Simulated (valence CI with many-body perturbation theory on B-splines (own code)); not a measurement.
## Mt96+: fill in the table

Level of theory: relativistic CI+MBPT: three valence electrons over a frozen Dirac-Fock core [Ne], a basis of 11 s, 11 p, 9 d, 7 f, 5 g, 2 h, 1 i functions for each j, with the one-electron correlation potential Σ1 (screened to all orders), the two-electron term Σ2, the three-electron term Σ3, Breit, model QED; selected single and double excitations, second order for the rest (own B-spline code, finite nucleus).

The last digits are not significant, and no measured levels were compared; by estimate large intervals hold to a few tenths of a per cent, small ones and those within an open d or f shell to about a per cent.

| Level | E (Ry) |
| --- | --- |
| (3s^2 3p1/2) J=1/2 | 0.00 |
| (3s 3p1/2^2) J=1/2 | 23.50 |
| (3s^2 3p3/2) J=3/2 | 190.66 |
| (3s 3p1/2 3p3/2) J=3/2 [a] | 210.04 |
| (3s 3p1/2 3p3/2) J=5/2 | 212.33 |
| (3s 3p1/2 3p3/2) J=3/2 [b] | ? |
| (3s 3p1/2 3p3/2) J=1/2 | ? |
| (3s^2 3d3/2) J=3/2 | 219.91 |
| (3s 3p1/2 3d3/2) J=3/2 [a] | ? |
| (3s 3p1/2 3d3/2) J=5/2 | 237.61 |
| (3p1/2^2 3p3/2) J=3/2 | 237.97 |
| (3s 3p1/2 3d3/2) J=1/2 | 241.32 |
| (3s 3p1/2 3d3/2) J=3/2 [b] | ? |
| (3s^2 3d5/2) J=5/2 | ? |
| (3p1/2^2 3d3/2) J=3/2 | 263.33 |
| (3s 3p1/2 3d5/2) J=5/2 [a] | 273.30 |
| (3s 3p1/2 3d5/2) J=7/2 | 275.26 |
| (3s 3p1/2 3d5/2) J=5/2 [b] | 276.57 |
| (3s 3p1/2 3d5/2) J=3/2 | ? |
| (3p1/2^2 3d5/2) J=5/2 | 301.13 |

Levels are named by their leading jj configuration (3d3/2^4 stands for four electrons in 3d with j = 3/2), which in mixed levels can hold well under half, so a name can repeat and another be missing. Letters in brackets count levels of one name in rising energy.

(1) The levels stand in rising order. What does the calculation give for the missing energies?

Answers

(1) (3s 3p1/2 3p3/2) J=3/2 [b] 213.98; (3s 3p1/2 3p3/2) J=1/2 216.01; (3s 3p1/2 3d3/2) J=3/2 [a] 235.11; (3s 3p1/2 3d3/2) J=3/2 [b] 243.22; (3s^2 3d5/2) J=5/2 253.49; (3s 3p1/2 3d5/2) J=3/2 276.86.

Time and hardware: the calculation behind this took 1.7 min on one thread of Arm Neoverse V1. The host was shared with other jobs, which can slow a run.
